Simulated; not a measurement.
Cartesian coordinates in Å:
```
C -1.441 -1.036 -1.654
Al -0.298 -0.199 -0.324
C 1.414 0.573 0.082
Sn 0.230 0.672 2.015
H -1.755 -2.028 -1.317
H -0.936 -1.139 -2.618
H -2.351 -0.445 -1.800
H 1.681 1.556 -0.310
H 2.308 -0.052 0.138
H 1.041 -0.199 3.246
H 0.107 2.296 2.540
```

Charge 0, multiplicity 1. Sn: def2 effective core potential.

Q: List the CAM-B3LYP/def2-TZVPP orbital energies in eV (the Gaussian-basis code of the program). (An estimate is asked.)

A: The calculation gave: Occupied: -1526.62, -278.52, -277.83, -139.95, -114.65, -94.86, -94.82, -94.79, -75.40, -75.24, -75.13, -29.02, -29.01, -28.93, -28.87, -28.86, -21.15, -19.81, -14.99, -13.06, -13.02, -12.45, -12.37, -10.51, -9.87, -8.02, -6.93. Lowest empty: -0.60, -0.04, 1.07, 1.51, 2.30, 2.57, 2.63, 2.98.
